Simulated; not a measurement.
**What each rung costs, and what it gives**

Saddle point of C3H5BF2, closed shell (CH₃BF₂ ([CH3][B]([F])[F]) + C₂H₂ (C#C) → C₃H₅BF₂ ([CH3][CH][CH][B]([F])[F]); bonds formed: B1–C5, C2–C6; bonds broken: B1–C2), PBE0-D4/def2-TZVP structure:

| atom | x (Å) | y (Å) | z (Å) |
| --- | --- | --- | --- |
| B1 | -0.4329 | -0.5784 | -0.4004 |
| C2 | 0.9220 | 0.4768 | -0.6307 |
| F3 | -1.3572 | -0.2186 | -1.3556 |
| F4 | 0.0613 | -1.8579 | -0.5213 |
| C5 | -1.1260 | -0.4031 | 1.1224 |
| C6 | -0.1907 | 0.4158 | 1.1411 |
| H7 | 1.0325 | 0.0587 | -1.6398 |
| H8 | 1.8420 | 0.2727 | -0.0871 |
| H9 | 0.7412 | 1.5446 | -0.7347 |
| H10 | -1.9600 | -0.8863 | 1.5911 |
| H11 | 0.4679 | 1.1759 | 1.5149 |

Barriers are electronic and count from the start structure reached by relaxing down the imaginary mode.

Computed with an electronic-structure code (basis: as named in each row); correlated methods freeze the cores. B3LYP uses VWN-RPA correlation. Extrapolation: Hartree–Fock as exp(−7.88 √X), correlation as X^−2.97.

Times are rough, for one single point on 8 threads of a shared host (Intel Xeon Platinum 8259CL).

The estimate by CCSD(T) at an estimated basis limit (MP2 extrapolated from triple and quadruple zeta, plus CCSD(T) − MP2 in triple zeta) is 1.866 eV.

| method | basis | time (s) | barrier (eV) | method less estimate |
| --- | --- | --- | --- | --- |
| HF | STO-3G | under 1 | 3.184 | 1.318 |
| PBE-D4 | STO-3G | under 1 | 2.244 | 0.378 |
| SPW92 | def2-SVP | under 1 | 0.727 | -1.139 |
| PBE-D4 | def2-SVP | under 1 | 1.184 | -0.681 |
| B3LYP-D4 | 6-31G | under 1 | 1.715 | -0.151 |
| PBE0-D4 | def2-SVP | under 1 | 1.315 | -0.551 |
| SPW92 | def2-TZVPP | under 1 | 0.942 | -0.924 |
| BLYP-D4 | def2-TZVPP | 1 | 1.751 | -0.114 |
| PBE-D4 | def2-TZVPP | 1 | 1.369 | -0.497 |
| B3LYP-D4 | def2-TZVPP | 2 | 1.811 | -0.055 |
| PBE0-D4 | def2-TZVPP | 2 | 1.480 | -0.385 |
| BHLYP-D4 | def2-TZVPP | 2 | 1.959 | 0.094 |
| wB97M-V | def2-SVP | 2 | 1.503 | -0.362 |
| CAM-B3LYP-D4 | def2-TZVPP | 2 | 1.822 | -0.044 |
| r2SCAN-D4 | def2-TZVPP | 2 | 1.503 | -0.363 |
| r2SCAN0-D4 | def2-TZVPP | 2 | 1.573 | -0.293 |
| RPA on PBE | def2-TZVPP | 3 | 1.807 | -0.059 |
| B2PLYP | def2-TZVPP | 3 | 1.894 | 0.028 |
| PBE-QIDH | def2-TZVPP | 4 | 1.645 | -0.220 |
| CCSD(T) | def2-SVP | 4 | 1.879 | 0.013 |
| wB97X-V | def2-TZVPP | 4 | 1.692 | -0.173 |
| wB97M-V | def2-TZVPP | 4 | 1.697 | -0.169 |
| B97M-V | def2-TZVPP | 5 | 1.653 | -0.213 |
| MP2 | def2-QZVPP | 14 | 1.858 | -0.007 |
| CCSD(T) | def2-TZVPP | 78 | 1.863 | -0.002 |

All methods are single points on the PBE0-D4 structures.

T1 diagnostic: at most 0.016.

Labels in which every atom is bracketed show which atoms are joined, not bond orders.
